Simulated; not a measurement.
Results of a calculation; reference values are marked as such.
Species: Fl I. Configuration: [Rn] 5f14 6d8 7s2 7p2 6f2 (a chosen configuration; the ground configuration is not known). Code: a radial shooting solver on a logarithmic mesh with Libxc functionals. Model: scalar-relativistic Kohn-Sham, PBE, spin-polarised, spherical densities, finite nucleus; open shells are filled with parallel spins first (spin-orbit coupling, left out, can overturn this in heavy ions); Fermi nuclear charge, rms radius 6.1 fm (estimated from 0.836 A^(1/3) + 0.57 fm).

Normalised radial functions P(r) = r R(r), r in bohr:

r	7s down	7p down	6f up
0.0005249	0.0513	0.0009	0.0000
0.000626	0.0559	0.0012	0.0000
0.0007524	0.0610	0.0016	0.0000
0.0008972	0.0658	0.0021	0.0000
0.00107	0.0707	0.0027	0.0000
0.001276	0.0753	0.0036	0.0000
0.001521	0.0796	0.0046	0.0000
0.001829	0.0834	0.0061	0.0000
0.00218	0.0861	0.0078	0.0000
0.0026	0.0874	0.0101	0.0000
0.0031	0.0868	0.0130	0.0000
0.003697	0.0838	0.0167	0.0000
0.004409	0.0778	0.0212	0.0000
0.005299	0.0675	0.0271	0.0000
0.006319	0.0533	0.0339	0.0000
0.007535	0.0344	0.0419	0.0000
0.008985	0.0108	0.0510	0.0000
0.01071	-0.0168	0.0610	0.0000
0.01288	-0.0483	0.0716	0.0001
0.01536	-0.0783	0.0809	0.0001
0.01831	-0.1037	0.0875	0.0002
0.02184	-0.1194	0.0892	0.0004
0.02604	-0.1193	0.0833	0.0007
0.0313	-0.0966	0.0662	0.0013
0.03732	-0.0510	0.0377	0.0023
0.0445	0.0142	-0.0020	0.0037
0.05307	0.0870	-0.0482	0.0059
0.06328	0.1468	-0.0913	0.0092
0.07606	0.1680	-0.1180	0.0137
0.0907	0.1279	-0.1110	0.0192
0.1082	0.0278	-0.0638	0.0251
0.129	-0.1030	0.0169	0.0305
0.1538	-0.2065	0.1048	0.0335
0.1834	-0.2187	0.1593	0.0319
0.2204	-0.1013	0.1401	0.0235
0.2628	0.0960	0.0402	0.0085
0.3134	0.2699	-0.1011	-0.0115
0.3737	0.3023	-0.2096	-0.0321
0.4457	0.1428	-0.2131	-0.0473
0.5357	-0.1546	-0.0811	-0.0517
0.6388	-0.3985	0.1209	-0.0419
0.7617	-0.4483	0.2950	-0.0196
0.9083	-0.2530	0.3482	0.0115
1.083	0.1137	0.2420	0.0466
1.302	0.5185	-0.0057	0.0831
1.552	0.7808	-0.2913	0.1154
1.851	0.8528	-0.5353	0.1445
2.207	0.7532	-0.6756	0.1709
2.632	0.5569	-0.6924	0.1949
3.164	0.3388	-0.5984	0.2170
3.773	0.1747	-0.4443	0.2353
4.499	0.0732	-0.2801	0.2521
5.364	0.0243	-0.1492	0.2691
6.397	0.0063	-0.0672	0.2930
7.628	0.0012	-0.0233	0.3139
9.169	0.0001	-0.0055	0.3172
10.93	0.0000	-0.0011	0.2879
13.04	0.0000	-0.0002	0.2241
15.55	0.0000	0.0000	0.1523
18.54	0.0000	0.0000	0.0919
22.28	0.0000	0.0000	0.0463
26.57	0.0000	0.0000	0.0196
31.68	0.0000	0.0000	0.0066

7s down: eigenvalue -26.944 eV, 6 radial nodes at r = 0.00965, 0.0430, 0.112, 0.242, 0.489, 1.03 bohr, <r> = 2.01 bohr, 90 % of the charge inside 2.86 bohr. 7p down (empty): eigenvalue -10.792 eV, 5 radial nodes at r = 0.0441, 0.125, 0.277, 0.577, 1.30 bohr, <r> = 2.81 bohr, 90 % of the charge inside 4.06 bohr. 6f up: eigenvalue -0.579 eV, 2 radial nodes at r = 0.284, 0.854 bohr, <r> = 9.08 bohr, 90 % of the charge inside 14.4 bohr.

The run behind this took 0.51 s of wall time on one thread (processor not recorded).
